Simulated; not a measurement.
A set of 12 reactions (ligand exchange), with CCSD(T)/CBS values in kJ/mol:

```
                                                                      reaction      ΔE
                                   `BN(C)BC` + `[SiH3]S` → `CBS[SiH3]` + `BNC`     2.6
                              `FC[SiH2]I` + `O[SiH3]` → `FC[SiH2]O[SiH3]` + HI   -23.8
                   `CC[SiH](O)O` + `O[SiH](F)S` → `O[SiH](O)S[SiH](O)F` + `CC`   -83.0
                `C[SiH2][NH][ZnH]` + `OB(O)S` → `C[SiH2]SB(O)O` + `[NH2][ZnH]`    -3.6
       `O[SiH](O)O[SiH](F)F` + `O[SiH2]F` → `O[SiH](O)O[SiH2]F` + `O[SiH](F)F`     1.6
`F[CH2][Al]([SiH3])[SiH3]` + `O[SiH3]` → `[SiH3]O[SiH3]` + `F[CH2][AlH][SiH3]`   -94.0
                     `C=C[SiH](O)O` + `O[SiH2]F` → `O[SiH](O)O[SiH2]F` + `C=C`  -128.1
                                            `CB(N)S` + CH₃SH → `CSB(C)N` + H₂S    -2.4
                      `OB(O)[Te][SiH3]` + `NCCO` → `OCCN[SiH3]` + `OB(O)[TeH]`    23.6
                      `BCC(Cl)Br` + `[NH2][GeH3]` → `B[NH][GeH3]` + `CC(Cl)Br`  -147.0
                     `C[S][In]([F])[F]` + CH₃NH₂ → `C[NH][In]([F])[F]` + CH₃SH    76.6
                   `F[Si]1([SiH3])C[SiH2]1` + H₂S → `F[Si]1(S)C[SiH2]1` + SiH₄   -82.2
```

Computed with an electronic-structure code on PBE0-D4/def2-TZVP structures; ΔE is electronic, products minus reactants. CBS: MP2 limit from def2 TZ/QZ plus the TZ coupled-cluster correction, frozen cores. This one scheme is used for every species. DFT in def2-TZVPP. B3LYP here is the variant with VWN-RPA as its local correlation; programs differ in this. Elements past krypton have def2 core potentials. For Br, Ge, I, In, Te outer-core shells are correlated without core-valence functions, which leaves a few kJ/mol of doubt a bond. Scalar relativity is left out up to krypton. Each species was taken in one conformer, which may not be the lowest. Close contacts that the SMILES don't draw, and that count in the energies: H···Si 1.64 Å in `F[Si]1([SiH3])C[SiH2]1`.

(1) Give the mean, mean absolute and largest difference (level minus CCSD(T)/CBS, kJ/mol) for: r2SCAN-D4, PBE0-D4, B3LYP-D4, ωB97X-V, ωB97M-V, B2PLYP, r2SCAN, B3LYP, SCS-MP2/def2-TZVPP, CCSD(T)/def2-TZVPP, HF/def2-QZVPP, MP2/def2-QZVPP, SCS-MP2/def2-QZVPP, HF/CBS(def2). (Estimate.)

The largest T1 diagnostic in the set is 0.016, for `C[NH][In]([F])[F]` (customary mark 0.02).

CCSD(T)/CBS is a level of theory with its own doubt, and the functionals carry their triple-zeta basis error, so these figures describe this set and don't rank the functionals.

Answers

(1) The calculation gave: 
| level | mean | mean absolute | largest |
| --- | --- | --- | --- |
| r2SCAN-D4 | -0.2 | 3.4 | 7.8 |
| PBE0-D4 | 3.4 | 6.4 | 18.8 |
| B3LYP-D4 | -1.2 | 2.8 | -8.1 |
| ωB97X-V | -0.8 | 2.3 | -8.4 |
| ωB97M-V | 0.1 | 2.4 | 5.5 |
| B2PLYP | -1.7 | 3.3 | -6.0 |
| r2SCAN | -0.1 | 3.5 | -8.1 |
| B3LYP | -0.6 | 3.7 | -7.2 |
| SCS-MP2/def2-TZVPP | -3.0 | 4.5 | -13.0 |
| CCSD(T)/def2-TZVPP | -0.4 | 2.4 | -8.0 |
| HF/def2-QZVPP | -6.1 | 13.8 | -33.6 |
| MP2/def2-QZVPP | -1.9 | 3.0 | -11.2 |
| SCS-MP2/def2-QZVPP | -3.0 | 4.0 | -14.6 |
| HF/CBS(def2) | -6.2 | 14.0 | -34.1 |

Wall-clock times of runs on species here (2 to 14 atoms): PBE0-D4/def2-TZVPP single point (43 runs), 0.25 to 7.5 s each on 2 to 4 threads, plus one NVIDIA H100 GPU for 3 of the runs; r2SCAN-D4/def2-TZVPP single point (43 runs), 0.45 to 9.1 s each on 2 to 4 threads, plus one NVIDIA H100 GPU for 3 of the runs; wB97X-V/def2-TZVPP single point (43 runs), 0.45 to 18 s each on 2 to 4 threads, plus one NVIDIA H100 GPU for 3 of the runs; CCSD(T)/def2-QZVPP single point (8 runs), 2.6 s to 4.8 min each on 2 to 4 threads, plus one NVIDIA H100 GPU for 3 of the runs; PBE0-D4/def2-TZVP relaxation (43 runs), 0.6 s to 2.7 min each on 2 to 4 threads, plus one NVIDIA H100 GPU for 3 of the runs; PBE0-D4/def2-TZVP vibrational analysis (33 runs), 2.9 s to 4.9 min each on 2 to 4 threads, plus one NVIDIA H100 GPU for one of the runs. They ran on various AMD EPYC, Arm Neoverse and Intel Xeon processors (where recorded). Some hosts and some GPUs were shared with other jobs. The program was a development build.
